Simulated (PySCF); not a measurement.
Radial density of U⁶⁴⁺ (uranium, charge +64)

B3LYP, [Ar] 3d10, closed-shell 1S. Computed with PySCF 2.14 in an uncontracted even-tempered set (16 s from 19 bohr⁻², ratio 2.5; 10 p from 25 bohr⁻², ratio 2.5; 7 d from 25 bohr⁻², ratio 2.5; 4 f from 100 bohr⁻², ratio 2.7; 3 g from 150 bohr⁻², ratio 2.7), with no relativity, point nucleus.

```json
{"r (bohr)": "0.000305", "4πr²ρ (e/bohr)": "0.6162"}
{"r (bohr)": "0.000512", "4πr²ρ (e/bohr)": "1.678"}
{"r (bohr)": "0.000862", "4πr²ρ (e/bohr)": "4.451"}
{"r (bohr)": "0.00145", "4πr²ρ (e/bohr)": "11.30"}
{"r (bohr)": "0.00244", "4πr²ρ (e/bohr)": "26.67"}
{"r (bohr)": "0.00410", "4πr²ρ (e/bohr)": "55.63"}
{"r (bohr)": "0.00690", "4πr²ρ (e/bohr)": "94.77"}
{"r (bohr)": "0.0116", "4πr²ρ (e/bohr)": "118.3"}
{"r (bohr)": "0.0195", "4πr²ρ (e/bohr)": "109.2"}
{"r (bohr)": "0.0328", "4πr²ρ (e/bohr)": "131.9"}
{"r (bohr)": "0.0552", "4πr²ρ (e/bohr)": "162.1"}
{"r (bohr)": "0.0929", "4πr²ρ (e/bohr)": "129.7"}
{"r (bohr)": "0.156", "4πr²ρ (e/bohr)": "124.4"}
{"r (bohr)": "0.263", "4πr²ρ (e/bohr)": "16.90"}
{"r (bohr)": "0.442", "4πr²ρ (e/bohr)": "0.1157"}
```

A non-relativistic calculation at this Z misses sizeable relativistic shifts. Spin-orbit coupling, which splits the p, d and f shells strongly at this Z, is absent.
